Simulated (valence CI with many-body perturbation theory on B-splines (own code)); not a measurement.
Values are calculated unless marked as measured or tabulated.
## Mc99+: what each term of the Hamiltonian does

Level of theory: valence CI with perturbative core correlation (CI+MBPT): six valence electrons over a frozen Dirac-Fock core [Ne], radial functions for each j: 9 s, 9 p, 8 d, 6 f, 3 g, 1 h, with the one-electron correlation potential Σ1 (screened to all orders), the two-electron term Σ2, the three-electron term Σ3, Breit, model QED; selected single and double excitations, second order for the rest, scaled by the run's own slope (own B-spline code, finite nucleus).

The last digits are not significant, and no measured levels were compared; by estimate large intervals hold to a few tenths of a per cent, small ones and those within an open d or f shell to about a per cent. Among the levels kept, up to 1800 cm⁻¹ of a level comes from second order outside the variational space, and about a tenth of that is noise between levels of different J, which matters for small intervals. The start configuration was taken from a lighter ion of the sequence.

Each rung adds one term. CI alone is the Dirac-Coulomb CI over the frozen core; QED comes last and gives the full result, which names the levels. Energies are above (3s^2 3p1/2^2 3p3/2^2) J=2 on the same rung, in eV.

Levels are named by their leading jj configuration (3d3/2^4 stands for four electrons in 3d with j = 3/2), which in mixed levels can hold well under half, so a name can repeat and another be missing. Letters in brackets count levels of one name in rising energy.

```tsv
Level	CI alone	+ Σ1	+ Σ2	+ Σ3	+ Breit	Full
(3s^2 3p1/2^2 3p3/2^2) J=0	33.2	33.2	33.1	33.1	35.7	35.6
(3s^2 3p1/2^2 3p3/2 3d3/2) J=2	428.7	428.2	427.7	427.1	428.4	421.1
(3s^2 3p1/2^2 3p3/2 3d3/2) J=3	445.9	445.5	445.0	444.3	443.4	436.1
(3s^2 3p1/2^2 3p3/2 3d3/2) J=1	444.8	444.3	443.8	443.1	445.0	437.7
(3s^2 3p1/2^2 3p3/2 3d3/2) J=0	443.1	442.7	442.2	441.6	446.2	438.9
(3s^2 3p1/2^2 3d3/2^2) J=2	876.0	875.1	874.0	872.7	875.4	860.9
(3s^2 3p1/2^2 3d3/2^2) J=0	918.8	917.9	916.9	915.6	923.1	908.6
(3s^2 3p1/2^2 3p3/2 3d5/2) J=4	1051.5	1051.5	1051.2	1050.5	1038.8	1032.8
(3s^2 3p1/2^2 3p3/2 3d5/2) J=2	1067.7	1067.7	1067.1	1066.3	1056.6	1050.6
(3s^2 3p1/2^2 3p3/2 3d5/2) J=3	1098.1	1098.1	1097.3	1096.3	1085.5	1079.5
(3s^2 3p1/2^2 3p3/2 3d5/2) J=1	1116.6	1116.6	1115.9	1114.9	1107.5	1101.4
(3s^2 3p1/2^2 3d3/2 3d5/2) J=3	1509.4	1509.0	1507.8	1506.3	1497.3	1484.0
(3s^2 3p1/2^2 3d3/2 3d5/2) J=2	1527.5	1527.1	1525.9	1524.4	1516.2	1502.8
(3s^2 3p1/2^2 3d3/2 3d5/2) J=4	1536.8	1536.3	1535.2	1533.7	1520.9	1507.6
(3s^2 3p1/2^2 3d3/2 3d5/2) J=1	1535.7	1535.3	1534.1	1532.6	1528.3	1515.0
(3s^2 3p1/2^2 3d5/2^2) J=4	2157.5	2157.6	2156.3	2154.6	2133.1	2120.9
(3s^2 3p1/2^2 3d5/2^2) J=2	2172.6	2172.7	2171.4	2169.7	2151.8	2139.7
(3s^2 3p1/2^2 3d5/2^2) J=0	2212.9	2213.0	2211.9	2210.2	2197.2	2185.1
(3s^2 3p1/2 3p3/2^3) J=1	3490.6	3491.4	3492.3	3492.2	3454.9	3454.1
(3s^2 3p1/2 3p3/2^3) J=2	3505.6	3506.4	3507.2	3507.0	3467.7	3466.9
(3s 3p1/2^2 3p3/2^3) J=2	3849.4	3849.7	3850.2	3850.2	3831.4	3813.1
(3s^2 3p1/2 3p3/2^2 3d3/2) J=1 [a]	3876.1	3876.5	3876.9	3876.7	3848.8	3837.0
(3s^2 3p1/2 3p3/2^2 3d3/2) J=2 [a]	3900.0	3900.4	3900.8	3900.2	3862.0	3853.4
(3s^2 3p1/2 3p3/2^2 3d3/2) J=0	3902.4	3902.8	3903.3	3902.7	3864.8	3856.8
(3s^2 3p1/2 3p3/2^2 3d3/2) J=3 [a]	3914.2	3914.6	3915.1	3914.4	3872.6	3864.6
(3s^2 3p1/2 3p3/2^2 3d3/2) J=1 [b]	3908.4	3908.8	3909.0	3908.5	3877.2	3865.1
(3s^2 3p1/2 3p3/2^2 3d3/2) J=4	3925.2	3925.6	3926.0	3925.3	3880.6	3872.6
(3s^2 3p1/2 3p3/2^2 3d3/2) J=2 [b]	3949.3	3949.7	3950.0	3949.3	3910.7	3902.5
(3s^2 3p1/2 3p3/2^2 3d3/2) J=3 [b]	3981.3	3981.7	3981.6	3980.7	3940.5	3932.4
(3s^2 3p1/2 3p3/2^2 3d3/2) J=2 [c]	3997.4	3997.8	3997.4	3996.6	3960.9	3951.2
(3s^2 3p1/2 3p3/2^2 3d3/2) J=1 [c]	4009.3	4009.7	4009.3	4008.5	3973.6	3964.6
```

How does the ionisation energy move along the ladder, and which term matters most?

CI alone 16957, + Σ1 16958, + Σ2 16958, + Σ3 16957, + Breit 16937, + QED 16930 eV. The largest step is Breit, -20 eV.

Timing: the calculation behind this needed 5.7 min of wall time on one thread of Intel Xeon at 2.3 GHz. The host was shared with other jobs, which can slow a run.
